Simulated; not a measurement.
Ho V, configuration [Xe] 4f9. All-electron calculation, scalar-relativistic Kohn-Sham, PBEsol, spin-polarised, spherical densities, finite nucleus; open shells are filled with parallel spins first (spin-orbit coupling, left out, can overturn this in heavy ions); Fermi nuclear charge, rms radius 5.2022 fm. Program: a radial shooting solver on a logarithmic mesh with Libxc functionals.

Unscreened Slater integrals over Kohn-Sham orbitals (cm^-1). They are taken over the spin-up orbitals. Empty in this configuration: 5d.

| integral | value |
|---|---|
| F0(4f,4f) | 274970 |
| F2(4f,4f) | 131460 |
| F4(4f,4f) | 82621 |
| F6(4f,4f) | 59478 |
| F0(4f,5p) | 170630 |
| F2(4f,5p) | 58007 |
| G2(4f,5p) | 28079 |
| G4(4f,5p) | 22226 |
| F0(4f,5s) | 189750 |
| G3(4f,5s) | 33354 |
| F0(4f,5d) | 133570 |
| F2(4f,5d) | 35040 |
| F4(4f,5d) | 17294 |
| G1(4f,5d) | 15227 |
| G3(4f,5d) | 12976 |
| G5(4f,5d) | 10051 |
| F0(5p,5p) | 141600 |
| F2(5p,5p) | 76768 |
| F0(5p,5s) | 150480 |
| G1(5p,5s) | 101230 |
| F0(5p,5d) | 119280 |
| F2(5p,5d) | 59807 |
| G1(5p,5d) | 71318 |
| G3(5p,5d) | 44423 |
| F0(5s,5s) | 161870 |
| F0(5s,5d) | 123860 |
| G2(5s,5d) | 46655 |
| F0(5d,5d) | 105860 |
| F2(5d,5d) | 56360 |
| F4(5d,5d) | 37728 |

Derived for the open shells (J is the average intra-shell exchange parameter used in DFT+U). 4f: F4/F2 = 0.628, F6/F2 = 0.452, J = (286 F2 + 195 F4 + 250 F6)/6435 = 10660 cm^-1.

Run time: the calculation behind this took 0.36 s of wall time on one thread (processor not recorded).
